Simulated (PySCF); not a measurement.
## How the electrostatic solvation energy scales with the dielectric constant

System: C$_{2}$H$_{8}$BFO (SMILES BF.COC), singlet, at a GFN2-xTB geometry. Level: PBE/6-31G (PySCF). Sums are taken with unrounded values, so a last digit can differ.

IEF-PCM at a fixed geometry gives E(solvent) - E(gas) = -7.90 kcal/mol in water (ε = 78.3553). Other solvents: tetrahydrofuran (ε = 7.4257), chloroform (ε = 4.7113).

Question: Estimate the other solvents by scaling with f(ε) = (ε - 1)/(2ε + 1) (Onsager, for a dipole).

Answer: f = 0.4905 for water; each estimate is -7.90 × f(ε)/0.4905.
| solvent | f(ε) | estimate (kcal/mol) | IEF-PCM run (kcal/mol) |
|---|---|---|---|
| tetrahydrofuran | 0.4054 | -6.53 | -6.53 |
| chloroform | 0.3561 | -5.74 | -5.74 |
The scaling leaves out higher multipoles, the cavity's shape and the solute's polarisation. Cavity and dispersion terms are in neither column.
